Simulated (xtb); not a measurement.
C3H6N2Si, SMILES C1=NC[SiH2]N=C1. All values are semi-empirical tight-binding results from xtb (GFN2-xTB unless named), good for trends rather than for accurate numbers. The structure is a stationary point at GFN2-xTB. This is a generated structure with no PubChem entry under its InChIKey; it may be hypothetical. One conformer was computed; it need not be the lowest.

Optimised geometry:

```xyz
12

C      1.1640    -1.1789    -0.0693
N     -0.0054    -1.6519    -0.0950
C     -1.2051    -0.8582    -0.0610
Si    -0.9296     1.0317     0.0725
N      0.7979     1.2237     0.0668
C      1.5749     0.2316     0.0031
H      1.9676    -1.9091    -0.1048
H     -1.7880    -1.2731     0.7674
H     -1.7540    -1.1492    -0.9623
H     -1.4178     1.7392    -1.1077
H     -1.3938     1.5619     1.3514
H      2.6497     0.4176     0.0011
```
Charge 0, spin multiplicity 1.

Task: Estimate the properties. (An estimate is asked for; the answer gives what the named calculation found.)

Result: 
```json
{
  "point_group_as_xtb_finds_it": "Cs",
  "orbital_gap": "1.07 eV",
  "dipole_moment": "0.36 D",
  "zero_point_energy": "52.7 kcal/mol",
  "G − E(el) at 298.15 K (modified RRHO)": "33.8 kcal/mol",
  "static polarisability (D4 model)": "75.0 bohr³",
  "solvation energy, GFN2-xTB/ALPB(water)": "-2.7 kcal/mol",
  "solvation energy, GFN2-xTB/ALPB(ether)": "-4.5 kcal/mol"
}
```

Computed atomic charges and the Wiberg bond orders between heavy atoms:
charges (e) C1 0.05, N2 -0.21, C3 -0.09, Si4 0.48, N5 -0.30, C6 0.08, H7 0.04, H8 0.05, H9 0.05, H10 -0.09, H11 -0.09, H12 0.04. Bond orders C1–N2 1.87, N2–C3 1.05, C3–Si4 0.86, Si4–N5 1.06, C1–C6 1.05, N5–C6 1.88.
